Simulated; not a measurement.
Species: Am47+. Configuration: [Kr] 4d10 4f2.

Calculated with a radial shooting solver on a logarithmic mesh with Libxc functionals: scalar-relativistic Kohn-Sham, PBEsol, spin-polarised, spherical densities, finite nucleus; open shells are filled with parallel spins first (spin-orbit coupling, left out, can overturn this in heavy ions); Fermi nuclear charge, rms radius 5.9048 fm.

Energy parts (hartree):
| part | energy |
|---|---|
| total | -28919.9158 |
| kinetic | 34692.2587 |
| electron-nucleus | -69721.3640 |
| Hartree | 6512.7067 |
| exchange-correlation | -403.5173 |

Orbitals (lengths in bohr, moments of r in powers of bohr; <r^-3> diverges for s and p1/2; r(max) is where P^2 peaks):
| orbital | occ. | eigenvalue (hartree) | r(max) | <r^2> | <r^-3> |
|---|---|---|---|---|---|
| 1s up | 1 | -4686.176 | 0.007666 | 0.0002391 | - |
| 1s down | 1 | -4686.177 | 0.007666 | 0.0002391 | - |
| 2s up | 1 | -951.3913 | 0.04597 | 0.003555 | - |
| 2s down | 1 | -951.3848 | 0.04597 | 0.003555 | - |
| 2p up | 3 | -796.0680 | 0.03962 | 0.003231 | 54480 |
| 2p down | 3 | -796.0620 | 0.03962 | 0.003231 | 54480 |
| 3s up | 1 | -300.7138 | 0.1301 | 0.02252 | - |
| 3s down | 1 | -300.5730 | 0.1301 | 0.02251 | - |
| 3p up | 3 | -257.7229 | 0.1335 | 0.02432 | 13590 |
| 3p down | 3 | -257.5725 | 0.1334 | 0.02430 | 13600 |
| 3d up | 5 | -222.5706 | 0.1092 | 0.02021 | 1465 |
| 3d down | 5 | -222.4536 | 0.1091 | 0.02019 | 1466 |
| 4s up | 1 | -128.8129 | 0.2813 | 0.09390 | - |
| 4s down | 1 | -128.6244 | 0.2813 | 0.09398 | - |
| 4p up | 3 | -113.6660 | 0.2985 | 0.1062 | 4265 |
| 4p down | 3 | -113.4937 | 0.2986 | 0.1063 | 4256 |
| 4d up | 5 | -99.86566 | 0.2955 | 0.1081 | 447.2 |
| 4d down | 5 | -99.69228 | 0.2956 | 0.1083 | 445.9 |
| 4f up | 2 | -87.04706 | 0.2445 | 0.09181 | 110.4 |
| 4f down | 0 | -86.83477 | 0.2447 | 0.09201 | 110.3 |

The highest occupied level is 4f up at -2368.7 eV. The electron density at the nucleus is 8.73e+06 e/bohr^3 (large components only). The density falls to 0.001 e/bohr^3 at r = 0.89 bohr. Spin moment in Bohr magnetons: 2. Summed over all electrons, <r^2> = 2.511 bohr^2, which gives a Langevin (diamagnetic) susceptibility term of -1.99 x 10^-6 cm^3/mol.

Run time: the run behind this needed 0.19 s (wall time) on one thread (processor not recorded).
